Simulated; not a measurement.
Input (HSE06/def2-TZVPD):

Input:
```yaml
crystal:
  periodic: [false, false, false]
  atoms:
    - {symbol: C, position_ang: [-1.04934839, -0.01000115, -0.04078540]}
    - {symbol: Si, position_ang: [0.75946497, 0.00723832, 0.02951840]}
    - {symbol: H, position_ang: [-1.40732725, -0.61205719, -0.89091039]}
    - {symbol: H, position_ang: [-1.45130815, 1.00896482, -0.15684383]}
    - {symbol: H, position_ang: [-1.47778377, -0.43823725, 0.87920906]}
basis:
  gaussian:
    orbitals: def2-TZVPD
hamiltonian:
  xc: {name: HSE06}
total_charge: 1
output: {forces: true}
```

Output:

```
WARN dft: RAYON_NUM_THREADS=1 ignored (pool sized by the plan → 1); use --threads N
Functional definition: HSE06
integrals: 0.03 GiB planned
623 factors; their error is unknown
integrals: 0.06 GiB planned
92 factors; integrals over basis functions are off by at most 2.5e-6 eV
mean field: 0.30 GiB planned
mean field evaluation 1: about -8934.1754 eV, gradient 8.2e1 eV
mean field evaluation 2: about -8872.6965 eV, gradient 1.4e2 eV
mean field evaluation 4: about -8949.4173 eV, gradient 7.6e0 eV
mean field evaluation 8: about -8949.5731 eV, gradient 4.4e-2 eV
mean field evaluation 16: about -8949.5719 eV, gradient 1.2e-5 eV
mean field -8949.57194043 eV, -328.8907025732 hartree, gradient 1.2e-5 eV, S^2 0.000000; 0 other end points of the search recorded, 0 dependent functions left out
the calculation of the forces begins
reference -8949.57197071 eV, -328.8907036858 hartree; 11, 11 occupied and 96, 96 virtual orbitals, 623 factors
Total energy: -8949.57197071 eV, -328.8907036858 hartree
Atom 0 at    -1.049348    -0.010001    -0.040785 Å, force     0.104677     0.000996     0.004066 eV/Å
Atom 1 at     0.759465     0.007238     0.029518 Å, force    -0.115495    -0.001102    -0.004490 eV/Å
Atom 2 at    -1.407327    -0.612057    -0.890910 Å, force     0.004882    -0.019928    -0.027712 eV/Å
Atom 3 at    -1.451308     1.008965    -0.156844 Å, force     0.003410     0.034162    -0.003217 eV/Å
Atom 4 at    -1.477784    -0.438237     0.879209 Å, force     0.002526    -0.014128     0.031353 eV/Å
Dipole moment:     0.105069     0.001002     0.004084 e Å
```
